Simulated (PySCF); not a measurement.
CBCl$_{2}$NO, singlet, geometry from GFN2-xTB. Base run: PBE0/6-31G, polarisability (PySCF).

The PySCF input:
```python
from pyscf import gto, scf, dft
from pyscf.prop import polarizability

mol = gto.M(
    atom='''
B    -0.35786564    0.21183045   -0.14974860
Cl   -1.71018551   -0.85006447   -0.04405016
Cl   -0.52321005    1.80581145   -0.75843784
N     0.90247540   -0.22394095    0.26575994
C     1.84808330   -0.82397274    0.67598136
O     2.79390315   -1.34942849    1.05935391
''',
    basis='6-31g',
    verbose=4,
)

mf = dft.RKS(mol)
mf.xc = 'pbe0'
mf.kernel()
alpha = mf.Polarizability().polarizability()[2, 2]
print('alpha_zz =', alpha)
```

Variants of this job, named by their change:

| change | alpha_zz (bohr³) | basis functions | core-seconds (rough) |
|---|---|---|---|
| base | 25.31 | 62 | 10 |
| basis = 6-31G* | 29.75 | 92 | 10 |
| finite field (a.u.) = 2e-4; conv_tol = 1e-6 | 17.65 | 62 | 4 |
| functional = pbe | ? | 62 | 6 |
| functional = lda,vwn | 26.27 | 62 | 6 |
| finite field (a.u.) = 0.001; conv_tol = 1e-11 | 25.31 | 62 | 7 |
| basis = STO-3G | 11.07 | 38 | 5 |
| finite field (a.u.) = 0.001; conv_tol = 1e-6 | 25.30 | 62 | 7 |
| finite field (a.u.) = 0.05; conv_tol = 1e-11 | 25.45 | 62 | 10 |
| basis = 6-31+G* | ? | ? | 20 |
| basis = def2-SVPD | 46.86 | 137 | 40 |
| finite field (a.u.) = 0.005; conv_tol = 1e-11 | 25.31 | 62 | 10 |

What belongs in the gaps?


- functional = pbe, alpha_zz (bohr³): 26.20
- basis = 6-31+G*, alpha_zz (bohr³): 37.26
- basis = 6-31+G*, basis functions: 116

Finite-field rows take the second difference of the energy in a field along z; a small field with loose convergence shows SCF noise divided by the square of the field, and a large one adds hyperpolarisability.
